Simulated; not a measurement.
Reaction (redistribution): `O[SiH2][SiH2]O` + `O[SiH](F)CS` → `O[SiH2]C[SiH](O)F` + `O[SiH2]S`

Computed with an electronic-structure code on PBE0-D4/def2-TZVP structures; ΔE is electronic, products minus reactants. CCSD(T)/CBS is the MP2 limit (def2-TZVPP, def2-QZVPP) plus CCSD(T) − MP2 in def2-TZVPP, frozen cores. Functionals use def2-TZVPP. B3LYP here is the variant with VWN-RPA as its local correlation; programs differ in this. One conformer a species, not always the lowest.

`O[SiH2][SiH2]O`:

Z-matrix (Å, degrees):
```
Si
Si 1 2.355
O 1 1.666 2 99.0
H 1 1.492 2 114.6 3 -117.8
H 1 1.492 2 114.8 3 118.1
O 2 1.652 1 104.4 3 4.7
H 2 1.489 1 112.0 3 -115.1
H 2 1.488 1 112.5 3 123.9
H 3 0.958 1 118.7 2 -179.1
H 6 0.962 2 113.9 1 -4.7
```

`O[SiH](F)CS`:

Z-matrix (Å, degrees):
```
Si
F 1 1.598
C 1 1.869 2 106.2
O 1 1.629 2 110.5 3 121.5
H 1 1.477 2 108.0 3 -122.4
S 3 1.822 1 111.3 2 82.7
H 3 1.091 1 113.3 2 -152.8
H 3 1.093 1 109.5 2 -33.5
H 4 0.961 1 115.7 2 -66.9
H 6 1.343 3 96.7 1 75.2
```

`O[SiH2]C[SiH](O)F`:

```xyz
13

O    -1.173   -1.010    1.061
Si   -1.470    0.228   -0.014
C     0.169    1.067   -0.257
Si    1.604   -0.104   -0.441
O     1.684   -1.128    0.819
F     1.371   -0.896   -1.813
H    -1.906   -1.573    1.313
H    -2.494    1.146    0.556
H    -1.996   -0.319   -1.292
H     0.367    1.714    0.605
H     0.107    1.710   -1.142
H     2.916    0.564   -0.555
H     0.820   -1.398    1.160
```

`O[SiH2]S`:

Z-matrix (Å, degrees):
```
Si
S 1 2.133
O 1 1.642 2 113.5
H 1 1.478 2 111.7 3 117.8
H 1 1.484 2 102.9 3 -122.0
H 2 1.344 1 94.6 3 -65.2
H 3 0.959 1 117.2 2 -51.2
```

```csv
level,ΔE (kcal/mol),difference from CCSD(T)/CBS
PBE0-D4,-39.3,1.8
ωB97X-V,-39.9,1.2
PBE,-37.2,3.9
r2SCAN,-41.1,0.0
PBE0,-39.0,2.1
B3LYP,-39.1,2.0
HF/def2-TZVPP,-41.5,-0.4
CCSD/def2-TZVPP,-41.2,-0.1
HF/def2-QZVPP,-41.6,-0.5
SCS-MP2/def2-QZVPP,-42.1,-1.0
CCSD(T)/CBS,-41.1,0
```

Largest T1 diagnostic among the species: 0.012.

From PBE to PBE0 (25 % exact exchange), in def2-TZVPP and without D4, ΔE moves by −1.8 kcal/mol.

CCSD(T)/CBS has its own doubt, a few kJ/mol and more with outer-core shells, so smaller differences from it don't rank the levels.

Wall-clock times of runs on species here (7 to 13 atoms): PBE0-D4/def2-TZVPP single point (4 runs), 2.4 to 5 s each on 2 to 4 threads, plus one NVIDIA H100 GPU for one of the runs; MP2/def2-QZVPP single point (4 runs), 6 to 29 s each on 2 to 4 threads, plus one NVIDIA H100 GPU for one of the runs; PBE0-D4/def2-TZVP relaxation (4 runs), 34 to 43 s each on 2 to 4 threads, plus one NVIDIA H100 GPU for one of the runs; PBE0-D4/def2-TZVP vibrational analysis (2 runs), 1.9 to 3 min each on 2 threads. They ran on various AMD EPYC and Arm Neoverse processors (where recorded). Some hosts and some GPUs were shared, and the program was a development build.
